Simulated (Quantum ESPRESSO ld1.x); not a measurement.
The numbers below are computed, except where a source is named.
All-electron atom: Co+ in [Ar] 3d8. Code: ld1.x of Quantum ESPRESSO 7.5. Model: scalar-relativistic Kohn-Sham, relativistic LDA (MacDonald-Vosko exchange, VWN5 correlation), spin-unpolarised, spherical densities, point nucleus.

Normalised radial functions P(r) = r R(r), r in bohr:

```
   r/bohr * 3p, o 3d (the largest magnitude, 1.18, reaches the edge; | marks zero, & curves that meet)
 0.002686                             &
 0.003052                             &
 0.003442                             &
 0.003911                             &
  0.00441                             &
 0.005012                             &
 0.005651                             &
 0.006423                             &
 0.007242                             &
 0.008231                             &
 0.009281                             &
  0.01055                             o*
  0.01189                             o*
  0.01352                             o*
  0.01524                             o*
  0.01732                             o*
  0.01953                             o *
   0.0222                             o *
  0.02503                             o *
  0.02822                             o  *
  0.03207                             o  *
  0.03616                             o   *
   0.0411                             o    *
  0.04634                             o     *
  0.05266                             o      *
  0.05938                             |o      *
  0.06749                             |o       *
  0.07609                             |o        *
  0.08648                             |o          *
  0.09751                             | o          *
   0.1108                             | o           *
    0.125                             |  o          *
    0.142                             |   o         *
   0.1601                             |    o        *
    0.182                             |     o     *
   0.2052                             |      o  *
   0.2332                             |      * o
   0.2629                             |  *       o
   0.2988                           * |            o
   0.3369                      *      |             o
   0.3799                 *           |               o
   0.4318            *                |                 o
   0.4868       *                     |                  o
   0.5533    *                        |                   o
   0.6239  *                          |                    o
    0.709  *                          |                    o
   0.7994   *                         |                    o
   0.9086      *                      |                   o
    1.024         *                   |                 o
    1.164            *                |                o
    1.313                *            |              o
    1.492                    *        |            o
    1.682                      *      |           o
    1.912                         *   |         o
    2.156                          *  |       o
     2.45                            *|      o
    2.763                            *|    o
     3.14                             *   o
     3.54                             *  o
    4.024                             * o
    4.537                             *o
```

3p: eigenvalue -68.902 eV, 1 radial node at r = 0.284 bohr, <r> = 0.825 bohr, 90 % of the charge inside 1.28 bohr. 3d: eigenvalue -12.575 eV, 0 radial nodes, <r> = 1.14 bohr, 90 % of the charge inside 2.05 bohr.

Timing: the calculation behind this took 0.76 s on one thread (processor not recorded).
